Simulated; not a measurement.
Results of a calculation; reference values are marked as such.
Md20+, 81 electrons, occupied as [Hg] 5f1.

Level of theory: scalar-relativistic Kohn-Sham, BLYP, spin-polarised, spherical densities, finite nucleus; open shells are filled with parallel spins first (spin-orbit coupling, left out, can overturn this in heavy ions); Fermi nuclear charge, rms radius 5.89 fm (estimated from 0.836 A^(1/3) + 0.57 fm) (a radial shooting solver on a logarithmic mesh with Libxc functionals).

Energy parts (hartree):
| part | energy |
|---|---|
| total | -35479.9968 |
| kinetic | 43627.0985 |
| electron-nucleus | -90178.8751 |
| Hartree | 11615.1226 |
| exchange-correlation | -543.3428 |

Orbitals (lengths in bohr, moments of r in powers of bohr; r(max) is where P^2 peaks; r(90%) holds 90 % of the orbital's charge):
orbital  occ.  eigenvalue (hartree)       <r^4>  r(90%)    r(max)
1s down     1             -5390.447   1.170e-07  0.0221  0.006776
1s up       1             -5390.447   1.170e-07  0.0221  0.006776
2s up       1             -1059.648  0.00001525  0.0777   0.04154
2s down     1             -1059.648  0.00001525  0.0777   0.04154
2p up       3             -851.1922  0.00001547  0.0779   0.03660
2p down     3             -851.1919  0.00001547  0.0779   0.03660
3s up       1             -287.8864   0.0005358   0.189    0.1184
3s down     1             -287.8763   0.0005358   0.188    0.1184
3p up       3             -231.2137   0.0006927   0.201    0.1237
3p down     3             -231.2030   0.0006927   0.201    0.1237
3d up       5             -188.9589   0.0005430   0.190    0.1016
3d down     5             -188.9504   0.0005429   0.190    0.1016
4s up       1             -89.31130     0.01027   0.392    0.2624
4s down     1             -89.30523     0.01027   0.392    0.2624
4p up       3             -70.82385     0.01501   0.432    0.2851
4p down     3             -70.81867     0.01501   0.432    0.2851
4d up       5             -54.70258     0.01827   0.455    0.2873
4d down     5             -54.69660     0.01826   0.455    0.2873
4f up       7             -38.56605     0.01793   0.455    0.2447
4f down     7             -38.55649     0.01791   0.455    0.2447
5s up       1             -32.88906      0.1528   0.766    0.5291
5s down     1             -32.85814      0.1525   0.766    0.5289
5p up       3             -26.71474      0.2427   0.862    0.5897
5p down     3             -26.67692      0.2423   0.861    0.5895
5d up       5             -20.84329      0.3807   0.968    0.6458
5d down     5             -20.80161      0.3805   0.968    0.6455
6s up       1             -15.92790       1.667    1.39    0.9972
6s down     1             -15.89198       1.673    1.39    0.9975
5f up       1             -15.09136      0.6768    1.12    0.7131
5f down     0             -15.04845      0.6781    1.13    0.7127
6p up       0             -13.62843       2.623    1.55     1.120
6p down     0             -13.59858       2.635    1.56     1.121
7s up       0              -9.61552       11.26    2.22     1.697
7s down     0              -9.60261       11.31    2.22     1.699

The highest occupied level is 5f up at -410.66 eV. The density falls to 0.001 e/bohr^3 at r = 1.94 bohr. Spin moment in Bohr magnetons: 1. Summed over all electrons, <r^2> = 14.95 bohr^2, which gives a Langevin (diamagnetic) susceptibility term of -11.8 x 10^-6 cm^3/mol. The spin density at the nucleus is -15.62 e/bohr^3 (1s 0.12, 2s -1.61, 3s -10.49, 4s 9.04, 5s -31.69, 6s 19.01).

Time and hardware: the calculation behind this needed 0.34 s of wall time on one thread (processor not recorded).
